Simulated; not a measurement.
All-electron atom: Po+ in [Hg] 6p3.

All-electron calculation, scalar-relativistic Kohn-Sham, PBEsol, spin-polarised, spherical densities, point nucleus; open shells are filled with parallel spins first (spin-orbit coupling, left out, can overturn this in heavy ions). Program: a radial shooting solver on a logarithmic mesh with Libxc functionals.

Energy parts (eV):
total: -603728.64
kinetic: 687553.22
electron-nucleus: -1510757.48
Hartree: 230273.51
exchange-correlation: -10797.89

Orbitals (lengths in bohr, moments of r in powers of bohr):
orbital,occ.,eigenvalue (eV),<r^4>,<r>
1s up,1,-93267.46,3.131e-07,0.01553
1s down,1,-93267.41,3.131e-07,0.01553
2s up,1,-16840.15,0.00004474,0.06537
2s down,1,-16840.13,0.00004474,0.06537
2p up,3,-14363.28,0.00003778,0.05968
2p down,3,-14363.25,0.00003778,0.05968
3s up,1,-4093.310,0.001598,0.1687
3s down,1,-4093.280,0.001598,0.1687
3p up,3,-3388.462,0.001806,0.1711
3p down,3,-3388.428,0.001806,0.1711
3d up,5,-2692.390,0.001386,0.1551
3d down,5,-2692.360,0.001386,0.1551
4s up,1,-958.0844,0.03433,0.3701
4s down,1,-958.0345,0.03433,0.3701
4p up,3,-727.2565,0.04641,0.3955
4p down,3,-727.2027,0.04640,0.3955
4d up,5,-467.1848,0.06136,0.4144
4d down,5,-467.1242,0.06135,0.4144
4f up,7,-181.6220,0.09152,0.4291
4f down,7,-181.5540,0.09146,0.4290
5s up,1,-180.3959,0.7667,0.8089
5s down,1,-180.2560,0.7658,0.8089
5p up,3,-114.6253,1.344,0.9210
5p down,3,-114.4818,1.334,0.9202
5d up,5,-41.7658,4.231,1.178
5d down,5,-41.3820,4.006,1.167
6s up,1,-25.7332,31.46,2.024
6s down,1,-23.8810,30.32,1.997
6p up,3,-13.8043,89.88,2.598
6p down,0,-11.6106,97.57,2.623

The highest occupied level is 6p up at -13.804 eV. The density falls to 0.001 e/bohr^3 at r = 4.32 bohr. For comparison, the ionisation energy in NIST's Atomic Spectra Database is 19 eV (semi-empirical). In exact Kohn-Sham theory the highest level is minus the ionisation energy, but local and semilocal functionals leave it too shallow, through self-interaction and a potential that decays too fast; potentials with the right tail come closer. Spin moment in Bohr magnetons: 3.

Cost: the calculation behind this took 0.43 s of wall time on one thread (processor not recorded).
